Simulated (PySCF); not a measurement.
**A parent and its derivatives**

Level of theory: TDDFT PBE0/def2-SVPD, vertical, gas phase, core orbitals frozen in the response in PySCF. Geometries: GFN2-xTB; one conformer of each isolated species. Triplets are in the Tamm–Dancoff approximation. Ions are computed without counter-ions or solvent.

Parent: `FC1=CCPC1`, with lowest singlet excitation energy 5.97 eV, LUMO energy 0.13 eV, S1–T1 gap 1.64 eV, HOMO–LUMO gap 7.21 eV. Its spectrum: 5.97 eV (f 0.001); 6.24 eV (f 0.007); 6.40 eV (f 0.015); 6.61 eV (f 0.025); 6.80 eV (f 0.038).

Shifts from the parent:

```csv
change,SMILES,Δ S1 (eV),Δ LUMO (eV),Δ S1−T1 (eV),Δ gap (eV)
P protonated,FC1=CC[PH2+]C1,-0.45,-5.47,-0.57,-0.42
phosphine turned into its P-methylated cation,C[P@@H+]1CC=C(F)C1,+0.07,-4.72,-0.03,+0.07
phosphine turned into its oxide,O=[P@H]1CC=C(F)C1,+0.71,-0.34,+0.69,+0.30
```

Problem. Predict the same shifts for this change: phosphine turned into its sulfide (`FC1=CC[P@@H](=S)C1`).

Solution. Δ lowest singlet excitation energy -0.59 eV, Δ LUMO energy -0.52 eV, Δ S1–T1 gap -0.59 eV, Δ HOMO–LUMO gap -0.71 eV. Spectrum: 230 nm (f 0.001); 225 nm (f 0.022); 217 nm (f 0.000); 209 nm (f 0.030); 203 nm (f 0.023). S1 falls most with phosphine turned into its sulfide (-0.59 eV), and it rises most with phosphine turned into its oxide (+0.71 eV). S1 is simply the lowest singlet of each species and needn't be the same kind of state throughout. Over these 4 changes the shifts of S1 and of the HOMO–LUMO gap correlate with r = 0.96.

Run times: 5 timed runs behind this (TDDFT PBE0/def2-SVPD; inputs of 12 to 16 atoms) took 18 to 93 s of wall time each (median 87 s), on one thread of Arm Neoverse V2 (where recorded). Some hosts were shared with other jobs.
